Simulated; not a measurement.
Reactions of `CC1C=C1F`.

Gas-phase electronic energies from the program, PBE0-D4/def2-TZVP geometries. CBS: MP2 limit from def2 TZ/QZ plus the TZ coupled-cluster correction, frozen cores. This one scheme is used for every species, atoms too. Functionals use def2-TZVPP. No spin–orbit coupling; open shells (•) take unrestricted orbitals. Spin–orbit coupling would lower the free atoms: a little for C, F. For Ge outer-core shells are correlated without core-valence functions, so the limit isn't a true one: a few kJ/mol of doubt a bond, and 10 to 20 or more in all where bonds break to atoms. Scalar relativity is left out up to krypton.

```tsv
reaction	revPBE-D4 (eV)	ωB97M-V (eV)	CCSD(T)/CBS(def2) (eV)
`CC1C=C1F` → `FC1C=CC1`	-1.12	-1.24	-1.28
`CC1C=C1F` + HCl → `FC1=CC1Cl` + CH₄	-0.07	0.01	0.05
`CC1C=C1F` → `CC1=C(F)C1`	-0.16	-0.13	-0.11
`CC1C=C1F` → `CC1(F)C=C1`	-0.48	-0.57	-0.58
`CC1C=C1F` + H₂ → `CC1C=C1` + H–F	-0.96	-1.09	-1.23
`CC1C=C1F` + GeH₄ → `FC1=C[CH]1[GeH3]` + CH₄	-0.17	-0.16	-0.20
`CC1C=C1F` → `FC1=CCC1`	-1.28	-1.33	-1.34
`CC1C=C1F` → `CCC#CF`	-0.19	-0.31	-0.37
`CC1C=C1F` → 4 C• + F• + 5 H•	43.01	42.76	42.50
`CC1C=C1F` → `C#CC(C)F`	-0.72	-0.94	-1.04
```

Largest T1 diagnostic: 0.012, for `FC1=C[CH]1[GeH3]`.

Wall times of runs on species here (2 to 10 atoms): revPBE-D4/def2-TZVPP single point (15 runs), 0.1 to 4.9 s each; PBE0-D4/def2-TZVP vibrational analysis (15 runs), 0.15 s to 5 min each. They ran on 2 to 4 threads of Arm Neoverse V1 or Arm Neoverse V2 (where recorded). Some hosts were shared, so the times are rough. The program was a development build.
